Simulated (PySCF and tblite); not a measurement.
Electronic barriers of bond rotations, on GFN2-xTB stationary points: by GFN2-xTB itself (tblite) and by PBE0/pcSseg-1 + D3(BJ) single points (PySCF). Paths on which the two differ by 5 kcal/mol or more were left out, since the structures then suit only one of them.

```
                                                molecule                                                                         motion  GFN2-xTB (kcal/mol)  DFT (kcal/mol)
[CH3:1][c:2]1[cH:3][c:4]([C:5](=[O:6])[OH:7])[o:8][n:9]1    rotation about the C4–C5 bond (torsion C3–C4–C5–O6 from 0° to 180°, rising)                  4.1             7.0
                  [CH3:1][CH2:2][S:3][S:4][CH2:5][CH3:6]   rotation about the S3–S4 bond (torsion C2–S3–S4–C5 from 91° to 244°, rising)                  4.7             7.1
[CH3:1][S:2][c:3]1[cH:4][cH:5][c:6]([OH:7])[cH:8][cH:9]1   rotation about the C6–O7 bond (torsion C5–C6–O7–H from 180° to 360°, rising)                  5.5             3.3
        [CH2:1]=[CH:2][N:3]([CH3:4])[C:5]([CH3:6])=[O:7]    rotation about the C2–N3 bond (torsion C1–C2–N3–C4 from 0° to 144°, rising)                  5.5             7.1
       [S:1]=[CH:2][c:3]1[cH:4][cH:5][cH:6][cH:7][cH:8]1    rotation about the C3–C2 bond (torsion C4–C3–C2–S1 from 0° to 180°, rising)                  7.3             9.1
              [O:1]=[CH:2][c:3]1[cH:4][cH:5][cH:6][s:7]1    rotation about the C3–C2 bond (torsion C4–C3–C2–O1 from 0° to 180°, rising)                  8.3               ?
      [CH3:1][C:2](=[S:3])/[CH:4]=[C:5](/[CH3:6])[NH2:7]  rotation about the C2–C4 bond (torsion C1–C2–C4–C5 from -180° to -3°, rising)                 15.8            19.3
```

Problem. Fit a straight line to the complete rows and predict the DFT barrier of O=Cc1cccs1.

Solution. DFT = 0.41 + 1.176·GFN2 (6 points, rms 1.7 kcal/mol, correlation 0.940). At 8.3 this gives 10.2 kcal/mol; the calculation itself gave 10.7 kcal/mol, so the fit is off by 0.5. One far point carries much of this line.

For scale, the study of O=Cc1cccs1 took 52 s on 1 thread of AMD EPYC 7B13, on a host shared with other jobs (rough), peak memory 0.73 GiB, launched as `OMP_NUM_THREADS=1 python ens_run.py task.json out`.
